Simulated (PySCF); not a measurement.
Ground-state electric properties of a mixed set of molecules.

All values: B3LYP/def2-SVPD (PySCF) at GFN2-xTB geometries, gas phase, one conformer each. Core orbitals are frozen in the response; Δα² is half the sum of the squared differences of the principal polarisabilities.

Problem. Rank by HOMO energy, highest first.
A. `C#CCCC(C)=O`
B. `C/C=C1C=C\1OC`
C. `C=CN1C=NN=C1F`
D. `C#CC(=C)OCC`

Solution. B (-5.23 eV), D (-6.54 eV), A (-7.16 eV), C (-7.50 eV).

Problem. Rank by dipole moment, lowest first.
A. `[CH2:1]=[CH:2][n:3]1[cH:4][n:5][n:6][c:7]1[F:8]` with C1–C2–N3–C4 0°
B. `[CH:1]#[C:2][C:3](=[CH2:4])[O:5][CH2:6][CH3:7]` with C2–C3–O5–C6 180°, C3–O5–C6–C7 180°
C. `[CH3:1]/[CH:2]=[C:3]1[CH:4]=[C:5]\1[O:6][CH3:7]` with C4–C5–O6–C7 179°
D. `[CH:1]#[C:2][CH2:3][CH2:4][C:5]([CH3:6])=[O:7]` with C2–C3–C4–C5 180°, C3–C4–C5–C6 180° (5-hexyn-2-one)

Solution. B (1.28 D), C (1.67 D), D (2.67 D), A (5.32 D).

Problem. Rank by mean static polarisability, highest first.
A. `O=C(CCC#C)C`
B. `C=CN1C=NN=C1F`
C. `C#CC(=C)OCC`
D. `CSc1nncs1`

Solution. D (13.16 Å³), C (11.70 Å³), A (10.90 Å³), B (10.01 Å³).

All values together:

| SMILES | formula | μ (D) | HOMO (eV) | LUMO (eV) | α (Å³) | Δα (Å³) | electrons | α per electron (Å³) |
| --- | --- | --- | --- | --- | --- | --- | --- | --- |
| C/C=C1C=C\1OC | C6H8O | 1.67 | -5.23 | 0.01 | 11.51 | 6.00 | 52 | 0.221 |
| C#CC(=C)OCC | C6H8O | 1.28 | -6.54 | -0.74 | 11.70 | 6.09 | 52 | 0.225 |
| C#CCCC(C)=O | C6H8O | 2.67 | -7.16 | -0.91 | 10.90 | 5.65 | 52 | 0.210 |
| CSc1nncs1 | C3H4N2S2 | 1.61 | -6.64 | -1.44 | 13.16 | 8.17 | 68 | 0.193 |
| C=Cn1cnnc1F | C4H4FN3 | 5.32 | -7.50 | -1.64 | 10.01 | 6.80 | 58 | 0.173 |

Conformers: `[CH3:1]/[CH:2]=[C:3]1[CH:4]=[C:5]\1[O:6][CH3:7]` with C4–C5–O6–C7 179°; `[CH:1]#[C:2][C:3](=[CH2:4])[O:5][CH2:6][CH3:7]` with C2–C3–O5–C6 180°, C3–O5–C6–C7 180°; `[CH:1]#[C:2][CH2:3][CH2:4][C:5]([CH3:6])=[O:7]` with C2–C3–C4–C5 180°, C3–C4–C5–C6 180°; `[CH3:1][S:2][c:3]1[n:4][n:5][cH:6][s:7]1` with C1–S2–C3–N4 0°; `[CH2:1]=[CH:2][n:3]1[cH:4][n:5][n:6][c:7]1[F:8]` with C1–C2–N3–C4 0°.

Cost: 5 timed runs behind this (TDDFT B3LYP/def2-SVPD; inputs of 11 to 15 atoms) took 28 to 82 s of wall time each (median 38 s), on one thread (processor not recorded).
